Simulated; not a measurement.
`C[Se]B(F)F` → `[CH2]` (triplet) + `FB(F)[SeH]` at 700 K and 1 bar (formal loss of a carbene).

Gas-phase electronic energies from the program, PBE0-D4/def2-TZVP geometries. CCSD(T)/CBS is the MP2 limit (def2-TZVPP, def2-QZVPP) plus CCSD(T) − MP2 in def2-TZVPP, frozen cores. This one scheme is used for every species. Triplets are unrestricted, without spin–orbit coupling. For Se outer-core shells are correlated without core-valence functions, which leaves a few kJ/mol of doubt a bond. Scalar relativity is left out up to krypton. One conformer a species, not always the lowest.

```
          species  CCSD(T)/CBS energy (Eh)  H − E (kJ/mol)  S (J/(mol·K))
     `C[Se]B(F)F`              -2665.08866           190.7          440.9
`[CH2]` (triplet)                -39.09499            70.4          226.8
     `FB(F)[SeH]`              -2625.82827            94.3          369.3
```

H − E and S are ideal-gas, rigid-rotor, harmonic terms from PBE0-D4/def2-TZVP, for one conformer and one mirror image of each species, with the whole ground term of open shells counted as degenerate. 1 Eh = 2625.50 kJ/mol, R = 8.31446 J/(mol·K).

Task: By hand: ΔE, ΔH, ΔS and ΔG.

Result: ΔE = (-39.09499) + (-2625.82827) − (-2665.08866) = 0.16540 Eh = 434.3 kJ/mol. Δ(H − E) = 70.4 + 94.3 − 190.7 = -26.0, so ΔH = 408.3 kJ/mol. ΔS = 226.8 + 369.3 − 440.9 = 155.2 J/(mol·K). ΔG = 408.3 − 700 × (155.2)/1000 = 299.7 kJ/mol.

Task: By hand: the equilibrium constant, and the temperature at which ΔG would vanish if ΔH and ΔS stayed fixed.

Result: log₁₀ K = −ΔG/(RT ln 10) = -22.4. ΔG = 0 at ΔH/ΔS = 2631 K, far beyond where these terms or the molecules hold.

The number of gas molecules changes by +1, which sets the sign of ΔS. A doubt of 5 kJ/mol in ΔE shifts log₁₀ K by 0.4 here. Other conformers and mirror images would add mixing entropy, several J/(mol·K) or more a flexible species. A triplet takes part, so the spin changes. These are equilibria of isolated gas molecules and say nothing of rates. Largest T1 diagnostic: 0.012 (customary marks: 0.02 for closed shells, 0.045 for open ones).

Wall-clock times of runs on species here (3 to 8 atoms): PBE0-D4/def2-TZVPP single point (3 runs), 0.5 to 2.3 s each on 2 to 4 threads; CCSD(T)/def2-QZVPP single point, 5.5 s on 2 threads; MP2/def2-QZVPP single point (2 runs), 9.5 to 17 s each on 2 to 4 threads; PBE0-D4/def2-TZVP relaxation (3 runs), 2.4 to 24 s each on 2 to 4 threads; CCSD(T)/def2-TZVPP single point (3 runs), 1 s to 2.2 min each on 2 to 4 threads; PBE0-D4/def2-TZVP vibrational analysis (3 runs), 1.9 s to 1.8 min each on 2 to 4 threads. They ran on AMD EPYC 7R13 or Arm Neoverse V1 (where recorded). Some hosts were shared, so the times are rough. The program was a development build.
